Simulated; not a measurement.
The numbers below are computed, except where a source is named.
Species: Rf. Configuration: [Rn] 5f14 6d2 7s1.5 7p0.5 (fractional occupations, a model configuration).

Code: a radial shooting solver on a logarithmic mesh with Libxc functionals. Model: scalar-relativistic Kohn-Sham, LDA (Slater exchange, Perdew-Wang correlation), spin-polarised, spherical densities, finite nucleus; open shells are filled with parallel spins first (spin-orbit coupling, left out, can overturn this in heavy ions); Fermi nuclear charge, rms radius 5.95 fm (estimated from 0.836 A^(1/3) + 0.57 fm).

Energy parts (eV):
part                       energy
total                 -1046076.74
kinetic                1307783.79
electron-nucleus      -2719959.94
Hartree                 381735.02
exchange-correlation    -15635.61

Orbitals (lengths in bohr, moments of r in powers of bohr; r(90%) holds 90 % of the orbital's charge):
orbital,occ.,eigenvalue (eV),<r^4>,r(90%)
1s up,1,-157533.3,9.885e-08,0.0212
1s down,1,-157533.3,9.885e-08,0.0212
2s up,1,-30958.61,0.00001265,0.0742
2s down,1,-30958.59,0.00001265,0.0742
2p up,3,-24407.92,0.00001338,0.0752
2p down,3,-24407.89,0.00001338,0.0752
3s up,1,-8112.973,0.0004458,0.180
3s down,1,-8112.964,0.0004457,0.180
3p up,3,-6342.812,0.0005954,0.194
3p down,3,-6342.803,0.0005954,0.194
3d up,5,-5090.293,0.0004699,0.184
3d down,5,-5090.276,0.0004699,0.184
4s up,1,-2210.442,0.008508,0.374
4s down,1,-2210.420,0.008508,0.374
4p up,3,-1635.371,0.01278,0.415
4p down,3,-1635.348,0.01278,0.415
4d up,5,-1158.329,0.01559,0.438
4d down,5,-1158.303,0.01559,0.438
4f up,7,-688.1834,0.01513,0.436
4f down,7,-688.1603,0.01513,0.436
5s up,1,-524.5907,0.1322,0.739
5s down,1,-524.5462,0.1322,0.739
5p up,3,-337.0828,0.2309,0.851
5p down,3,-337.0422,0.2309,0.851
5d up,5,-170.1581,0.4321,0.997
5d down,5,-170.1080,0.4314,0.997
6s up,1,-78.3085,3.061,1.62
6s down,1,-77.9816,3.021,1.62
6p up,3,-34.6986,8.908,2.12
6p down,3,-34.0260,8.635,2.11
5f up,7,-18.4185,2.400,1.49
5f down,7,-18.2173,2.292,1.48
7s up,1,-7.0718,208.2,4.69
7s down,0.5,-5.7965,242.8,4.87
6d up,2,-3.4624,162.4,4.34
6d down,0,-2.2724,218.0,4.59
7p up,0.5,-1.9321,1404,7.56
7p down,0,-1.2040,2497,8.72

The highest occupied level is 7p up at -1.932 eV. The configuration is held as typed, so some empty levels lie below it. The electron density at the nucleus is 1.941e+07 e/bohr^3 (large components only). The density falls to 0.001 e/bohr^3 at r = 5.06 bohr. Summed over all electrons, <r^2> = 93.95 bohr^2, which gives a Langevin (diamagnetic) susceptibility term of -74.4 x 10^-6 cm^3/mol. The spin density at the nucleus is 243.3 e/bohr^3 (1s 0.6, 2s -0.8, 3s 0.5, 4s 0.2, 5s 0.5, 6s -32.3, 7s 274.5).

Cost: the run behind this took 0.5 s of wall time on one thread of Arm Neoverse N1. The host was shared, so the time is rough.
